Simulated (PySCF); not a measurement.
NMR parameters of B(CNMe)Me3

B(CNMe)Me3, C5H12BN, point group C3v.

Geometry:
| atom | x (Å) | y (Å) | z (Å) |
| --- | --- | --- | --- |
| B1 | -0.006 | 0.004 | -0.800 |
| C2 | 0.004 | -0.006 | 0.784 |
| N3 | 0.008 | -0.012 | 1.947 |
| C4 | 0.011 | -0.019 | 3.352 |
| H5 | 0.527 | 0.875 | 3.731 |
| H6 | 0.528 | -0.916 | 3.722 |
| H7 | -1.022 | -0.021 | 3.729 |
| C8 | 1.562 | 0.012 | -1.269 |
| H9 | 1.578 | 0.022 | -2.373 |
| H10 | 2.124 | -0.882 | -0.948 |
| H11 | 2.122 | 0.901 | -0.932 |
| C12 | -0.800 | 1.366 | -1.239 |
| H13 | -0.819 | 1.400 | -2.342 |
| H14 | -0.310 | 2.294 | -0.899 |
| H15 | -1.850 | 1.396 | -0.900 |
| C16 | -0.788 | -1.358 | -1.260 |
| H17 | -1.835 | -1.407 | -0.916 |
| H18 | -0.285 | -2.286 | -0.939 |
| H19 | -0.813 | -1.373 | -2.363 |

GIAO calculations in PySCF on the PBE0-D3(BJ)/def2-SVP structure: isolated species, non-relativistic, equivalent atoms averaged; basis pcSseg-1.

(1) Give the isotropic shieldings (ppm) with KT2, PBE0.

(2) And the chemical shifts, against references computed in the same way?

(3) Which part of the shielding of N3 depends on the functional?

(4) What couplings does B3LYP/pcJ-1 (spin–dipole term only in couplings to heteroatoms) give?

Results:

(1) 
```
                             atoms                       environment    KT2   PBE0
                                N3            nitrogen bonded to 2 C  110.4  101.4
                                C2             carbon bonded to B, N   38.6   25.0
                                C4           carbon bonded to N, 3 H  156.0  158.3
                        C8/C12/C16           carbon bonded to B, 3 H  172.9  174.5
                                B1               boron bonded to 4 C  133.1  134.4
                          H5/H6/H7  hydrogen on a carbon bonded to N  27.80  27.98
H9/H10/H11/H13/H14/H15/H17/H18/H19  hydrogen on a carbon bonded to B  31.28  31.43
                HOMO–LUMO gap (eV)                                 –   4.98   7.11
```

(2) 
```json
{"atoms": "N3", "nucleus, reference": "¹⁵N, NH3", "KT2": "153.9", "PBE0": "164.2"}
{"atoms": "C2", "nucleus, reference": "¹³C, TMS", "KT2": "144.6", "PBE0": "159.4"}
{"atoms": "C4", "nucleus, reference": "¹³C, TMS", "KT2": "27.2", "PBE0": "26.2"}
{"atoms": "C8/C12/C16", "nucleus, reference": "¹³C, TMS", "KT2": "10.4", "PBE0": "9.9"}
{"atoms": "B1", "nucleus, reference": "¹¹B, BF3·OEt2", "KT2": "-33.2", "PBE0": "-33.6"}
{"atoms": "H5/H6/H7", "nucleus, reference": "¹H, TMS", "KT2": "3.38", "PBE0": "3.29"}
{"atoms": "H9/H10/H11/H13/H14/H15/H17/H18/H19", "nucleus, reference": "¹H, TMS", "KT2": "-0.10", "PBE0": "-0.16"}
```

(3) Diamagnetic: KT2 338, PBE0 339 ppm; paramagnetic: KT2 -228, PBE0 -238 ppm. The diamagnetic part, set mainly by inner electrons, hardly moves; the paramagnetic part goes with low-lying magnetically allowed excitations and carries the spread.

(4) ¹J(C4,H5) = 150.7, ¹J(C8,H9) = 125.2, ¹J(B1,C8) = 47.2, ¹J(B1,C2) = 42.5, ¹J(C2,N3) = -40.4, ¹J(N3,C4) = -19.7, ²J(H5,H6) = -16.5, ²J(H9,H10) = -13.6, ²J(B1,H9) = -4.5, ²J(C2,C8) = 3.0, ²J(N3,H5) = 3.0, ³J(C2,H9) = 6.0, ³J(C8,H13) = 4.8, ³J(C2,H5) = 3.9 Hz (averaged over equivalent pairs; isotopes ¹³C, ¹H, ¹¹B, ¹⁵N).

Experimental scales use liquid or dissolved standards, which lie at an offset from isolated NH3 (liquid NH3: subtract about 20 ppm). Unscaled 15N shifts of sp2 nitrogen come out 20 to 40 ppm too high even then.

Wall times with 19 atoms in the input: PBE0/pcSseg-1 NMR shielding, 32 s; KT2/pcSseg-1 NMR shielding, 37 s; B3LYP/pcJ-1 indirect spin-spin coupling, 2.5 min. They ran on one thread of Arm Neoverse V1. The times give a sense of scale, and aren't a controlled comparison. The hosts were shared, so the times are rough.
